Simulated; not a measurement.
Species: Ac51+. Configuration: [Kr] 4d2. Calculated with a radial shooting solver on a logarithmic mesh with Libxc functionals: Dirac Kohn-Sham, relativistic LDA (MacDonald-Vosko exchange, VWN5 correlation), spin-unpolarised, spherical densities, finite nucleus; open shells fill j = l - 1/2 first; Fermi nuclear charge, rms radius 5.6697 fm.

Radial electron density D(r) = 4 pi r^2 rho(r):

r (bohr)   D(r) (e/bohr)
0.0006368          10.11
0.0008095          14.19
0.001029           19.72
0.001298           26.82
0.00165            36.36
0.002097           48.44
0.002666           63.13
0.003389           80.05
0.004274           97.48
0.005434           114.6
0.006908           128.1
0.008781           134.8
0.01116            133.3
0.01408            126.2
0.0179             119.8
0.02275            123.5
0.02892            141.2
0.03677            162.7
0.04637            168.2
0.05895            149.8
0.07494            129.9
0.09526            137.7
0.1211             154.0
0.154              129.4
0.1942             78.25
0.2468             53.23
0.3138             48.80
0.3989             28.26
0.5071             7.317
0.6395            0.7893
0.8129           0.02517
1.033          0.0001938

D(r) has 3 maxima, at r = 0.00944, 0.0435, 0.122 bohr, and minima at 0.0189, 0.0793 bohr, inside which lie 2.05, 10.91 electrons.

The run behind this took 0.08 s on one thread (processor not recorded).
